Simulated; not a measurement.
The same group exchange along the group B, Al, Ga.

Computed with an electronic-structure code on PBE0-D4/def2-TZVP structures; ΔE is electronic, products minus reactants. CCSD(T)/CBS adds triple-zeta CCSD(T) − MP2 to the extrapolated MP2 energy (def2 sets, frozen cores). This one scheme is used for every species. Functionals use def2-TZVPP. For Ga, Se outer-core shells are correlated without core-valence functions, which leaves a few kJ/mol of doubt a bond. Scalar relativity is left out up to krypton. One conformer a species, not always the lowest.

```csv
reaction,ωB97X-V (kJ/mol),ωB97M-V (kJ/mol),r2SCAN-D4 (kJ/mol),CCSD(T)/CBS(def2) (kJ/mol)
`FB[SeH]` + `CC` → `CCB[SeH]` + H–F,132,131,134,121
`[F][AlH][SeH]` + `CC` → `C[CH2][AlH][SeH]` + H–F,198,195,199,193
`[F][GaH][SeH]` + `CC` → `C[CH2][GaH][SeH]` + H–F,114,109,113,96
```

Largest T1 diagnostic: 0.012, for `[F][GaH][SeH]`.

Wall times of runs on species here: PBE0-D4/def2-TZVP vibrational analysis (6 runs), 1.2 s to 1.9 min each. They ran on 2 to 4 threads of AMD EPYC 7R13 (where recorded). Some shared hosts; development build.
